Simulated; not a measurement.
**What each rung costs, and what it gives**

Saddle point of C2H8OSi, closed shell (C₂H₈OSi (CO[SiH2]C) → CH₄OSi ([CH2][O][SiH2]) + CH₄; bonds formed: C2–H5; bonds broken: Si1–C2, C4–H5), PBE0-D4/def2-TZVP structure:

```
12
angstrom
Si -1.3283 -0.0255 0.8691
C 1.2772 -0.7039 0.5209
O -1.3158 0.1812 -0.7763
C -0.2094 0.5829 -1.4052
H 0.6779 -0.1310 -0.4518
H -2.7213 -0.4580 1.1834
H -1.0645 1.2764 1.5595
H 2.2254 -0.6197 -0.0210
H 1.0662 -1.7552 0.6887
H 1.3934 -0.1861 1.4692
H 0.1282 1.6007 -1.2030
H -0.1291 0.2382 -2.4335
```

Barriers are electronic and count from the start structure reached by relaxing down the imaginary mode.

Program: an electronic-structure code. Basis: as named in each row. Cores are frozen in the correlated methods. B3LYP uses VWN-RPA correlation. Extrapolation: Hartree–Fock as exp(−7.88 √X), correlation as X^−2.97.

Times are rough, for one single point on 4 threads of a shared host (Intel Xeon).

The estimate by CCSD(T) at an estimated basis limit (MP2 extrapolated from triple and quadruple zeta, plus CCSD(T) − MP2 in triple zeta) is 4.431 eV.

| method | basis | time (s) | barrier (eV) | method less estimate |
| --- | --- | --- | --- | --- |
| HF | STO-3G | 1 | 6.775 | 2.344 |
| PBE-D4 | STO-3G | 2 | 3.915 | -0.515 |
| SPW92 | def2-SVP | 3 | 3.514 | -0.917 |
| PBE0-D4 | def2-SVP | 3 | 4.209 | -0.222 |
| PBE-D4 | def2-SVP | 4 | 3.620 | -0.811 |
| B3LYP-D4 | 6-31G | 4 | 3.840 | -0.590 |
| wB97M-V | def2-SVP | 8 | 4.541 | 0.110 |
| SPW92 | def2-TZVPP | 9 | 3.638 | -0.793 |
| PBE-D4 | def2-TZVPP | 10 | 3.733 | -0.697 |
| BLYP-D4 | def2-TZVPP | 10 | 3.749 | -0.682 |
| PBE0-D4 | def2-TZVPP | 14 | 4.308 | -0.123 |
| B3LYP-D4 | def2-TZVPP | 14 | 4.228 | -0.203 |
| BHLYP-D4 | def2-TZVPP | 15 | 4.923 | 0.492 |
| r2SCAN-D4 | def2-TZVPP | 17 | 4.122 | -0.309 |
| CAM-B3LYP-D4 | def2-TZVPP | 17 | 4.626 | 0.196 |
| CCSD(T) | def2-SVP | 20 | 4.323 | -0.108 |
| r2SCAN0-D4 | def2-TZVPP | 20 | 4.542 | 0.111 |
| PBE-QIDH | def2-TZVPP | 20 | 4.648 | 0.218 |
| wB97M-V | def2-TZVPP | 25 | 4.650 | 0.220 |
| wB97X-V | def2-TZVPP | 27 | 4.832 | 0.401 |
| B97M-V | def2-TZVPP | 28 | 4.273 | -0.157 |
| RPA on PBE | def2-TZVPP | 28 | 4.296 | -0.135 |
| B2PLYP | def2-TZVPP | 30 | 4.364 | -0.066 |
| MP2 | def2-QZVPP | 100 | 4.369 | -0.062 |
| CCSD(T) | def2-TZVPP | 210 | 4.397 | -0.033 |

All methods are single points on the PBE0-D4 structures.

The T1 diagnostic stays at or below 0.033. The T1 diagnostic is large here, which may signal multireference character or strong orbital relaxation, so CCSD(T) is less sure. The restricted Hartree–Fock reference is unstable towards an unrestricted one at one or more of these structures. A large double-excitation amplitude points to some diradical character; no triplet was computed.

Labels in which every atom is bracketed show which atoms are joined, not bond orders.
